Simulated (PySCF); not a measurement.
BH2Cl, SMILES BCl.

Geometry optimised at B3LYP-D3(BJ)/def2-TZVP.

Method: M06-2X/def2-TZVPD (PySCF).

Symmetry labels are those of the subgroup C2v that the program uses (full group C2v).

Computed orbital energies with their symmetry (HOMO−7 and HOMO−6 are core levels, Cl 2p and B 1s; the other occupied orbitals listed are valence):
```
orbital  symmetry  energy (eV)
-------  --------  -----------
HOMO−7         B2      -204.92
HOMO−6         A1      -193.33
HOMO−5         A1       -25.66
HOMO−4         A1       -16.25
HOMO−3         B2       -12.96
HOMO−2         A1       -12.56
HOMO−1         B1       -11.42
HOMO           B2        -9.99
LUMO           B1        -0.90
LUMO+1         A1         0.24
LUMO+2         A1         0.89
LUMO+3         B2         1.10
```
